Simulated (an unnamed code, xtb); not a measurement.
One start relaxed at several levels (xtb for GFN2-xTB, else the unnamed code in def2-TZVPD; correlated levels with the program's default frozen cores; the unnamed code runs restricted): [CaH3]−, start shape: pyramidal, angles summing to 284°.

```xyz
4

Ca     0.2614     0.5540     0.5832
H     -0.1824     1.1431    -1.4131
H     -1.5237    -0.5793     0.8244
H      1.4447    -1.1178     0.0056
```
Charge -1, spin multiplicity 1.

Bonds are judged by distance (1.2 times the sum of covalent radii, 1.32 for bridging hydrogen, 1.5 where pieces are held stiffly; atoms across a flat four-ring of two O, N, S or halogen bridges, and doubly bridged s-block atoms, are not joined).

```csv
level,first stationary point,lowering from it (kcal/mol),final structure,point group,Ca–H bonds (Å),lowest mode (cm⁻¹),"rough cost (core-s, shared machine)"
GFN2-xTB,minimum,0.0,"same bonds, trigonal planar",D3h,1.934,248,-
HF,minimum,0.0,"same bonds, trigonal planar",D3h,2.181,382,10
MP2,minimum,0.0,"same bonds, trigonal planar",D3h,2.143,374,20
CCSD(T),minimum,0.0,"same bonds, trigonal planar",D3h,?,?,100
```

Estimate the withheld CCSD(T) entries.


- CCSD(T), Ca–H bonds (Å): 2.153
- CCSD(T), lowest mode (cm⁻¹): 368

MP2, CCSD(T): Frozen core orbitals: 5, fewer than the noble-gas cores hold.
